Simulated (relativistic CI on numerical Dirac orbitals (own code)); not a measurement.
# Radial parameters of Rf¹²⁺

These numbers are calculated, not measured: Dirac-Coulomb-Breit CI, separate exchange-only KLI orbitals for each configuration, model QED (radiative potential, 1s self-energy scaled to tabulated hydrogen-like ionisation energies), unscaled Slater integrals (own radial code, finite nucleus).

Slater integrals F^k, G^k are unscaled and averaged over j, outside the closed core [Xe] 4f14 5d10 6p6; ζ comes from projecting the Hamiltonian with its Breit term on Σ l·s of the shell.

- 5f6.6s2: F^2(5f,5f) = 128500, F^4(5f,5f) = 86315, F^6(5f,5f) = 64385, ζ(5f) = 8763.2 cm⁻¹; <r>(5f) = 0.7941, <r^2>(5f) = 0.7241 (bohr units).
- 5f8: F^2(5f,5f) = 126950, F^4(5f,5f) = 85174, F^6(5f,5f) = 63486, ζ(5f) = 8491.6 cm⁻¹; <r>(5f) = 0.8035, <r^2>(5f) = 0.7421 (bohr units).
- 5f7.6s: F^2(5f,5f) = 127720, F^4(5f,5f) = 85746, F^6(5f,5f) = 63937, ζ(5f) = 8626.3, G^3(5f,6s) = 55110 cm⁻¹; <r>(5f) = 0.7988, <r^2>(5f) = 0.733, <r>(6s) = 1.034, <r^2>(6s) = 1.186 (bohr units).

Averages of the first 7 configurations, taken without configuration mixing, which lowers the lowest level and can move excited configurations by several eV; other configurations of the list can lie among them:

```
Configuration  Parity  States  Average energy above the lowest level (eV)
      5f6.6s2    even    3003                                        18.7
          5f8    even    3003                                       119.6
       5f7.6s     odd    6864                                        68.2
   5f5.6s2.7s     odd    4004                                       117.1
  5f4.6s2.7s2    even    1001                                       223.7
   5f5.6s2.8s     odd    4004                                       172.5
      5f6.7s2    even    3003                                       315.8
```

The calculation behind this needed 2.5 s of wall time on one thread (processor not recorded).
